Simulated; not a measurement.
One change: `CC(C)(C)C[Si](C)(F)F` becomes `C[Si](C)(F)F`.

PBE0-D4/def2-TZVP geometries, multiplicity 1. Each molecule was computed in one conformer, which needn't be the lowest.

```
                                          property  `CC(C)(C)C[Si](C)(F)F`
              HOMO–LUMO gap (PBE0/def2-TZVPP) / eV                    9.08
size of the dipole moment (ωB97M-V/def2-TZVPP) / D                    2.15
           HOMO–LUMO gap (ωB97M-V/def2-TZVPP) / eV                   12.72
                 LUMO energy (PBE/def2-TZVPP) / eV                   -0.08
               HOMO–LUMO gap (PBE/def2-TZVPP) / eV                    6.93
             LUMO energy (ωB97M-V/def2-TZVPP) / eV                    2.14
```

Q: Give the same properties after the change, and the shifts. (An estimate is asked.)

A: The calculation gave: 
```csv
property,`C[Si](C)(F)F`,shift
HOMO–LUMO gap (PBE0/def2-TZVPP) / eV,9.93,0.85
size of the dipole moment (ωB97M-V/def2-TZVPP) / D,2.29,0.14
HOMO–LUMO gap (ωB97M-V/def2-TZVPP) / eV,13.57,0.85
LUMO energy (PBE/def2-TZVPP) / eV,0.17,0.25
HOMO–LUMO gap (PBE/def2-TZVPP) / eV,7.71,0.78
LUMO energy (ωB97M-V/def2-TZVPP) / eV,2.34,0.20
```

With PBE0 the HOMO falls by 0.62 eV and the LUMO rises by 0.23 eV, so the gap widens by about 0.85 eV. PBE moves the HOMO by -0.53 eV and ωB97M-V by -0.64 eV. Dipoles are sizes alone; their direction can turn.

Positive LUMOs are unbound, so they and the gaps depend on the basis.

Wall times of runs on species here (11 to 23 atoms): PBE0-D4/def2-TZVPP single point (2 runs), 2.6 to 13 s each on 4 to 6 threads, plus one NVIDIA H100 GPU for one of the runs; PBE0-D4/def2-TZVP vibrational analysis, 2 min on 4 threads. The processor was Arm Neoverse V2 (where recorded). Some hosts and some GPUs were shared with other jobs. The program was a development build.
